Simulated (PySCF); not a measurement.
A geometry optimisation, step by step.

5-fluorovaleronitrile, C5H8FN.
SMILES with atom numbers: `[N:1]#[C:2][CH2:3][CH2:4][CH2:5][CH2:6][F:7]` (hydrogens: H8, H9 on C3; H10, H11 on C4; H12, H13 on C5; H14, H15 on C6)

Method: PySCF, PBE0-D3(BJ)/def2-SVP geometry optimisation, gas phase; density fitting, grid level 2; the optimiser is geomeTRIC in internal coordinates, started from a GFN2-xTB structure. The frame can shift and turn from step to step; on so coarse a grid that alone can change the energy by a few meV, and forces under 0.02 eV/Å are noise.

Step 0: E = -9504.3275 eV, largest atomic force 1.916 eV/Å
```
atom  x, y, z in Å  |  force x, y, z in eV/Å
N1      2.464    1.698    1.351    0.534   1.687   0.734
C2      2.126    0.701    0.907   -0.196  -1.155  -0.387
C3      1.681   -0.544    0.335   -0.428  -0.041  -0.499
C4      0.413   -0.344   -0.505   -0.103   0.013   0.733
C5     -0.762    0.115    0.357   -0.247  -0.069  -1.020
C6     -2.028    0.297   -0.467    0.164  -0.485   0.241
F7     -2.434   -0.908   -0.992    0.084  -0.241  -0.046
H8      2.488   -0.943   -0.286    0.219  -0.186  -0.081
H9      1.488   -1.249    1.148    0.023  -0.251   0.160
H10     0.158   -1.289   -0.989   -0.069  -0.224  -0.179
H11     0.606    0.396   -1.285    0.074   0.152  -0.279
H12    -0.957   -0.624    1.137   -0.085  -0.160   0.309
H13    -0.524    1.066    0.837    0.069   0.305   0.235
H14    -1.866    0.969   -1.316    0.081   0.369  -0.095
H15    -2.856    0.665    0.148   -0.121   0.285   0.175
```

Step 1: E = -9504.3844 eV, largest atomic force 0.174 eV/Å
```
atom  x, y, z in Å  |  force x, y, z in eV/Å
N1      2.455    1.689    1.428    0.017   0.012   0.019
C2      2.108    0.682    0.973   -0.008   0.042  -0.010
C3      1.628   -0.560    0.381    0.008  -0.097   0.056
C4      0.341   -0.375   -0.423    0.002   0.050  -0.127
C5     -0.830    0.123    0.409    0.004  -0.077   0.155
C6     -2.106    0.247   -0.386    0.020   0.104  -0.063
F7     -2.462   -0.974   -0.911    0.000   0.025   0.013
H8      2.431   -0.968   -0.254   -0.031   0.002   0.007
H9      1.470   -1.287    1.198    0.018   0.019  -0.037
H10     0.075   -1.340   -0.884    0.014   0.037   0.026
H11     0.533    0.329   -1.253   -0.015  -0.049   0.024
H12    -1.008   -0.571    1.251    0.020   0.052  -0.036
H13    -0.593    1.105    0.857   -0.029  -0.035  -0.037
H14    -1.976    0.959   -1.223   -0.030  -0.051   0.019
H15    -2.932    0.612    0.249    0.010  -0.034  -0.010
```

Step 2: E = -9504.3854 eV, largest atomic force 0.028 eV/Å
```
atom  x, y, z in Å  |  force x, y, z in eV/Å
N1      2.463    1.687    1.430    0.006  -0.006   0.006
C2      2.111    0.682    0.974   -0.008   0.012  -0.013
C3      1.628   -0.560    0.381    0.003  -0.015   0.013
C4      0.340   -0.373   -0.424    0.004   0.023  -0.014
C5     -0.830    0.124    0.411   -0.002  -0.018   0.021
C6     -2.106    0.248   -0.386    0.001   0.025   0.001
F7     -2.461   -0.974   -0.908   -0.006  -0.025  -0.012
H8      2.427   -0.970   -0.256    0.002   0.002  -0.002
H9      1.471   -1.287    1.196    0.000   0.002  -0.005
H10     0.075   -1.338   -0.882   -0.003  -0.004   0.004
H11     0.531    0.328   -1.255    0.000  -0.007   0.004
H12    -1.006   -0.567    1.254   -0.001   0.010  -0.007
H13    -0.597    1.107    0.855    0.001   0.007  -0.009
H14    -1.982    0.956   -1.225    0.006  -0.003   0.007
H15    -2.933    0.609    0.248   -0.001  -0.001   0.007
```

Step 3: E = -9504.3855 eV, largest atomic force under 0.02 eV/Å
```
atom  x, y, z in Å  |  force x, y, z in eV/Å
N1      2.467    1.685    1.430    0.003  -0.004   0.002
C2      2.113    0.682    0.972   -0.006   0.003  -0.007
C3      1.628   -0.560    0.380    0.001   0.001   0.001
C4      0.340   -0.372   -0.424    0.001   0.000   0.005
C5     -0.830    0.125    0.411    0.001  -0.003  -0.003
C6     -2.107    0.247   -0.385   -0.001   0.004   0.005
F7     -2.461   -0.977   -0.906   -0.002  -0.005  -0.003
H8      2.427   -0.969   -0.259    0.003   0.002  -0.002
H9      1.472   -1.287    1.194   -0.001  -0.001   0.002
H10     0.074   -1.337   -0.881   -0.003  -0.004   0.000
H11     0.530    0.328   -1.256    0.002   0.002  -0.001
H12    -1.005   -0.564    1.256    0.001  -0.001   0.004
H13    -0.598    1.109    0.853    0.001   0.006  -0.004
H14    -1.983    0.954   -1.224    0.001   0.002  -0.001
H15    -2.934    0.607    0.250   -0.001  -0.003   0.001
```

Q: Summarise the path.

A: The energy falls by 1.34 kcal/mol from step 0 to step 3; nine tenths of that is first reached at step 1. It falls at every step. The largest force goes from 1.916 to under 0.02 eV/Å. Among the bonds C2–C3 changes most, from 1.441 to 1.459 Å; the atoms move by 0.049 Å rms after alignment.

What follows is the cost of the whole optimisation. On one thread, Arm Neoverse V2 (aarch64), no GPU, shared host, this took 36 s of wall time and 0.69 GiB of memory at its peak.
